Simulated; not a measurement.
Two isomers of C7H12: A = `C#CCCCCC`, B = `C[C@@]12CCC[C@@H]1C2`.

Program: an electronic-structure code. Geometries: PBE0-D4/def2-TZVP. ΔE: electronic, gas phase. CBS: MP2 limit from def2 TZ/QZ plus the TZ coupled-cluster correction, frozen cores. DFT in def2-TZVPP. B3LYP here is the variant with VWN-RPA as its local correlation; programs differ in this. Each species was taken in one conformer, which may not be the lowest.

Q: Which isomer does CCSD(T)/CBS put lower? Give the gap. (Estimate.)

A: the program gave: B, by 106.4 kJ/mol.

Q: Give E(B) − E(A) in kJ/mol with CCSD(T)/def2-SVP, BLYP-D4, CCSD/def2-TZVPP, B3LYP-D4, ωB97M-V, B2PLYP, PBE0-D4. (An estimate is asked.)

A: Computed: CCSD(T)/def2-SVP -123.5, BLYP-D4 -80.7, CCSD/def2-TZVPP -108.0, B3LYP-D4 -96.4, ωB97M-V -118.2, B2PLYP -94.2, PBE0-D4 -142.1. None reverses the order clearly.

Largest T1 diagnostic: 0.010.

From r2SCAN to r2SCAN0 (25 % exact exchange), in def2-TZVPP and without D4, E(B) − E(A) moves by −12.6 kJ/mol. The D4 term adds −10.0 kJ/mol with B3LYP and −4.8 kJ/mol with PBE0; it sums over pairs of atoms, weighted by their polarisabilities, and B3LYP, whose exchange is more repulsive, gets the larger term.

Wall times of runs on species here (19 atoms): BLYP-D4/def2-TZVPP single point (2 runs), 4.4 to 12 s each; CCSD(T)/def2-TZVPP single point (2 runs), 17 to 40 s each. They ran on one NVIDIA H100 GPU, with 2 threads of AMD EPYC 7R13. The hosts and some GPUs were shared, so the times are rough. The program was a development build.
